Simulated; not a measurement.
Molecular dynamics of Al20HO2

Input:

```yaml
accuracy: low
crystal:
  lattice:
    - [8.1, 0.0, 0.0]
    - [0.0, 5.727565, 0.0]
    - [0.0, 0.0, 19.727565]
  atoms:
    - { symbol: Al, position: [0.0, 0.0, 0.0506905] }
    - { symbol: Al, position: [0.5, 0.0, 0.0506905] }
    - { symbol: Al, position: [0.0, 0.5, 0.0506905] }
    - { symbol: Al, position: [0.5, 0.5, 0.0506905] }
    - { symbol: Al, position: [0.25, 0.25, 0.1232738] }
    - { symbol: Al, position: [0.75, 0.25, 0.1232738] }
    - { symbol: Al, position: [0.25, 0.75, 0.1232738] }
    - { symbol: Al, position: [0.75, 0.75, 0.1232738] }
    - { symbol: Al, position: [0.0, 0.0, 0.195857] }
    - { symbol: Al, position: [0.5, 0.0, 0.195857] }
    - { symbol: Al, position: [0.0, 0.5, 0.195857] }
    - { symbol: Al, position: [0.5, 0.5, 0.195857] }
    - { symbol: Al, position: [0.25, 0.25, 0.2684403] }
    - { symbol: Al, position: [0.75, 0.25, 0.2684403] }
    - { symbol: Al, position: [0.25, 0.75, 0.2684403] }
    - { symbol: Al, position: [0.75, 0.75, 0.2684403] }
    - { symbol: Al, position: [0.0, 0.0, 0.3410236] }
    - { symbol: Al, position: [0.5, 0.0, 0.3410236] }
    - { symbol: Al, position: [0.0, 0.5, 0.3410236] }
    - { symbol: Al, position: [0.5, 0.5, 0.3410236] }
    - { symbol: O, position: [0.5045828, 0.5047141, 0.5690004] }
    - { symbol: O, position: [0.387854, 0.5615639, 0.6196909] }
    - { symbol: H, position: [0.2944709, 0.6070437, 0.5943456] }
basis:
  ecutwfc: 420.0
kpoints:
  mp_grid: { grid: [2, 3, 1] }
hamiltonian:
  xc: pbe
scf:
  occupations: { method: fermi_dirac, width: 0.15 }
  lower_state_search: "off"
md:
  timestep: 0.5
  n_steps: 200
  ensemble: nve
  initial_velocities: zero
  seed: 855230
  initial_site_velocities:
    - { site: 20, velocity: [0.00983, 0.0, -0.011715] }
    - { site: 21, velocity: [0.00983, 0.0, -0.011715] }
    - { site: 22, velocity: [0.00983, 0.0, -0.011715] }
  constraints: [{ sites: [0, 1, 2, 3, 4, 5, 6, 7] }]
```

Run as:

```bash
$ dft run input.yaml --threads 1 --pin off --max-ram 3072MiB --backend cpu --events-out ev --progress --plain --runs-dir out
```

It starts from an unrelaxed structure (largest force component 2.46 eV/Å).

Output, in part (step lines):

```
md step     0: t =     0.00 fs  T =   206.3 K  F+E_penalty+E_count = -11890.43861543 eV  E_kin = 0.400015 eV  conserved = -11890.03860036 eV  (17 SCF iters)
md step     1: t =     0.50 fs  T =   208.9 K  F+E_penalty+E_count = -11890.44385699 eV  E_kin = 0.405095 eV  conserved = -11890.03876163 eV  (9 SCF iters)
md step     2: t =     1.00 fs  T =   215.1 K  F+E_penalty+E_count = -11890.45624722 eV  E_kin = 0.417112 eV  conserved = -11890.03913521 eV  (9 SCF iters)
md step     3: t =     1.50 fs  T =   222.1 K  F+E_penalty+E_count = -11890.47002193 eV  E_kin = 0.430533 eV  conserved = -11890.03948913 eV  (9 SCF iters)
md step     4: t =     2.00 fs  T =   226.9 K  F+E_penalty+E_count = -11890.47956360 eV  E_kin = 0.439916 eV  conserved = -11890.03964723 eV  (9 SCF iters)
md step     5: t =     2.50 fs  T =   228.3 K  F+E_penalty+E_count = -11890.48213695 eV  E_kin = 0.442559 eV  conserved = -11890.03957769 eV  (4 SCF iters)
md step     6: t =     3.00 fs  T =   226.5 K  F+E_penalty+E_count = -11890.47852452 eV  E_kin = 0.439167 eV  conserved = -11890.03935761 eV  (4 SCF iters)
md step     7: t =     3.50 fs  T =   223.2 K  F+E_penalty+E_count = -11890.47194494 eV  E_kin = 0.432848 eV  conserved = -11890.03909722 eV  (4 SCF iters)
[... lines left out ...]
md step   200: t =   100.00 fs  T =   395.1 K  F+E_penalty+E_count = -11890.80498443 eV  E_kin = 0.766116 eV  conserved = -11890.03886810 eV  (9 SCF iters)
```

The steps, from the saved trajectory:

```csv
time (fs),T (K),potential energy less start (eV),conserved less start (meV/atom)
0.0,206,0.000,0.00
3.0,227,-0.040,-0.03
6.0,235,-0.056,-0.02
9.0,237,-0.059,-0.01
12.0,249,-0.084,-0.04
15.0,231,-0.048,-0.01
18.0,247,-0.080,-0.03
21.0,270,-0.124,-0.04
24.0,270,-0.124,-0.01
27.0,291,-0.165,-0.05
30.0,283,-0.149,-0.03
33.0,282,-0.146,-0.01
36.0,310,-0.202,-0.04
39.0,315,-0.212,-0.01
42.0,330,-0.241,-0.02
45.0,339,-0.258,-0.04
48.0,322,-0.225,0.00
51.0,342,-0.264,-0.03
54.0,351,-0.280,-0.02
57.0,362,-0.303,-0.02
60.0,375,-0.328,-0.05
63.0,354,-0.286,-0.01
66.0,362,-0.303,-0.03
69.0,377,-0.332,-0.04
72.0,373,-0.324,-0.01
75.0,399,-0.374,-0.04
78.0,394,-0.364,-0.03
81.0,378,-0.333,-0.01
84.0,395,-0.368,-0.04
87.0,395,-0.366,-0.01
90.0,411,-0.397,-0.03
93.0,416,-0.407,-0.03
96.0,399,-0.373,0.00
99.0,406,-0.387,-0.03
```

All steps were run. The conserved energy stayed within 0.048 meV per atom of its start (net change -0.012 meV per atom), so the integration is sound. A run of 0.1 ps of so small a system gives no equilibrium averages. Limits of this set-up: coarse k mesh, slab without dipole correction, odd electron count without spin, low accuracy level.

Mean squared displacements from the first frame to the last: Al 0.03 Å², O 2.76 Å², H 3.79 Å².

Last frame:

```xyz
23
Lattice="8.1000 0.0000 0.0000 0.0000 5.7276 0.0000 0.0000 0.0000 19.7276" Properties=species:S:1:pos:R:3
Al 0.000 0.000 1.000
Al 4.050 0.000 1.000
Al 0.000 2.864 1.000
Al 4.050 2.864 1.000
Al 2.025 1.432 2.432
Al 6.075 1.432 2.432
Al 2.025 4.296 2.432
Al 6.075 4.296 2.432
Al 0.001 0.000 3.685
Al 4.049 0.000 3.691
Al 0.001 2.864 3.687
Al 4.049 2.864 3.709
Al 2.034 1.436 5.172
Al 6.067 1.435 5.170
Al 2.034 4.292 5.172
Al 6.066 4.293 5.170
Al -0.001 0.000 6.364
Al 4.053 0.001 6.384
Al -0.002 2.864 6.369
Al 4.057 2.865 6.442
O 4.926 2.921 9.765
O 4.212 3.138 10.986
H 4.051 4.145 10.968
```

The run took 20 min on 1 thread of Intel(R) Xeon(R) 6975P-C (Granite Rapids) (shared host), peak memory 1.1 GiB.
